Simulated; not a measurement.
Calculated with an electronic-structure code (gas phase, PBE0-D4/def2-TZVP geometries, no zero-point term in ΔE). CCSD(T)/CBS is the MP2 limit (def2-TZVPP, def2-QZVPP) plus CCSD(T) − MP2 in def2-TZVPP, frozen cores. This one scheme is used for every species. Functionals use def2-TZVPP. One conformer a species, not always the lowest.

Reaction (substitution at a C–Si bond): `CC[Si](N)(O)F` + NH₃ → `CCN` + `N[SiH](O)F`

`CC[Si](N)(O)F`:

Z-matrix (Å, degrees):
```
C
C 1 1.527
H 1 1.093 2 111.3
H 1 1.093 2 111.6 3 120.1
H 1 1.093 2 111.3 3 -119.8
Si 2 1.852 1 113.8 3 59.5
H 2 1.095 1 110.6 3 -178.9
H 2 1.096 1 110.5 3 -62.1
O 6 1.634 2 106.0 1 177.5
N 6 1.705 2 118.1 1 -58.4
F 6 1.602 2 108.0 1 58.0
H 9 0.959 6 116.4 2 172.4
H 10 1.006 6 122.2 2 -62.7
H 10 1.006 6 120.8 2 90.2
```

NH₃:

```xyz
4

N     0.054    0.084    0.264
H    -0.449    0.790   -0.260
H     0.904   -0.117   -0.249
H    -0.510   -0.757    0.245
```

`CCN`:

Cartesian coordinates in Å:
```
C -0.780 0.194 0.710
C -0.036 -0.494 -0.424
N 1.250 0.085 -0.779
H -1.735 -0.297 0.919
H -0.988 1.240 0.463
H -0.189 0.181 1.631
H -0.659 -0.499 -1.323
H 0.131 -1.546 -0.169
H 1.870 0.081 0.022
H 1.136 1.054 -1.051
```

`N[SiH](O)F`:

Cartesian coordinates in Å:
```
N 0.931 0.541 0.497
Si -0.589 0.024 -0.059
O -0.423 -1.070 -1.254
F -1.296 -0.586 1.235
H 1.045 0.873 1.440
H 1.611 0.943 -0.127
H -1.507 1.037 -0.610
H 0.227 -1.763 -1.122
```

| level | ΔE (kcal/mol) |
| --- | --- |
| ωB97M-V | 18.4 |
| B2PLYP | 16.7 |
| PBE | 16.6 |
| HF/def2-TZVPP | 14.3 |
| MP2/def2-TZVPP | 18.5 |
| CCSD/def2-TZVPP | 17.4 |
| SCS-MP2/def2-QZVPP | 17.3 |
| MP2/CBS(def2) | 19.0 |

Question: What does CCSD(T)/CBS give? (Best estimate.)

Answer: The calculation gave: +18.2 kcal/mol. The listed levels differ from it by 0.2, -1.5, -1.6, -3.9, 0.3, -0.8, -0.9, 0.8 kcal/mol.

Largest T1 diagnostic among the species: 0.011.

The D4 term adds +2.1 kcal/mol with B3LYP and +1.3 kcal/mol with PBE0; it sums over pairs of atoms, weighted by their polarisabilities, and B3LYP, whose exchange is more repulsive, gets the larger term. In def2-TZVPP, CCSD(T) changes the Hartree–Fock value by +3.5 kcal/mol (the triples alone add +0.4 kcal/mol) and MP2 changes it by +4.3 kcal/mol.

B3LYP here is the variant with VWN-RPA as its local correlation; programs differ in this.

CCSD(T)/CBS has its own doubt, a few kJ/mol and more with outer-core shells, so smaller differences from it don't rank the levels.

Wall times of runs on species here (4 to 14 atoms): PBE0-D4/def2-TZVPP single point (4 runs), 0.46 to 18 s each on 2 threads, plus one NVIDIA H100 GPU for one of the runs; wB97M-V/def2-TZVPP single point (4 runs), 1.9 to 25 s each on 2 threads, plus one NVIDIA H100 GPU for one of the runs; MP2/def2-QZVPP single point (2 runs), 8.5 to 21 s each on 2 threads, plus one NVIDIA H100 GPU for one of the runs; PBE0-D4/def2-TZVP vibrational analysis (3 runs), 7.5 to 80 s each on 2 threads. The processor was AMD EPYC 7R13 (where recorded). Some hosts and some GPUs were shared, so the times are rough. The program was a development build.
